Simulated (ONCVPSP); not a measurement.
## Configuration tests for Po (ONCV)

polonium (Po), optimised norm-conserving Vanderbilt (ONCV), made with ONCVPSP 4.0.1 (PBE, scalar-relativistic). Core [Kr] 4d10 4f14, reference 5s2 5p6 5d10 6s2 6p4. Waves: 5s+6s: rc 1.30 bohr, ncon 3, nbas 6, qcut 12.3 1/bohr, 2 projectors; 5p+6p: rc 1.40 bohr, ncon 3, nbas 6, qcut 11.8 1/bohr, 2 projectors; 5d: rc 1.55 bohr, ncon 3, nbas 7, qcut 10.2 1/bohr, 2 projectors, debl 3.5 Ha. Local part: polynomial inside 0.85 bohr (lpopt 5, dvloc0 4 Ha). Core correction: polynomial model core, fcfact 0.4.

Energies are relative to the spin-unpolarised reference configuration 5s2 5p6 5d10 6s2 6p4; without spin polarisation the order of configurations can differ from experiment.

```json
{"valence configuration": "5s2 5p6 5d10 6s2 6p3", "charge": "+1", "ΔE all-electron (eV)": "9.210", "error AE − PS (meV)": "-3.9"}
{"valence configuration": "5s2 5p6 5d10 6s2 6p2", "charge": "+2", "ΔE all-electron (eV)": "26.205", "error AE − PS (meV)": "-12"}
{"valence configuration": "5s2 5p6 5d10 6s1 6p5", "charge": "0", "ΔE all-electron (eV)": "11.456", "error AE − PS (meV)": "-2.6"}
```

Problem. What are ΔE and the potential's error for 5s2 5p6 5d10 6s2 6p1?

Solution. ΔE = 51.714 eV all-electron; the error (AE − PS) is -25 meV.

Levels in the configuration 5s2 5p6 5d10 6s2 6p2:

```json
{"level": "5s", "all-electron (eV)": "-190.277", "pseudo (eV)": "-190.291"}
{"level": "5p", "all-electron (eV)": "-124.541", "pseudo (eV)": "-124.549"}
{"level": "5d", "all-electron (eV)": "-51.473", "pseudo (eV)": "-51.472"}
{"level": "6s", "all-electron (eV)": "-33.968", "pseudo (eV)": "-33.969"}
{"level": "6p", "all-electron (eV)": "-21.157", "pseudo (eV)": "-21.157"}
```

Note: no bound ghost flagged; GHOST(+) flagged for s at 55.0 eV.

The ONCVPSP run behind this took 4.2 s of wall time on one thread (processor not recorded).
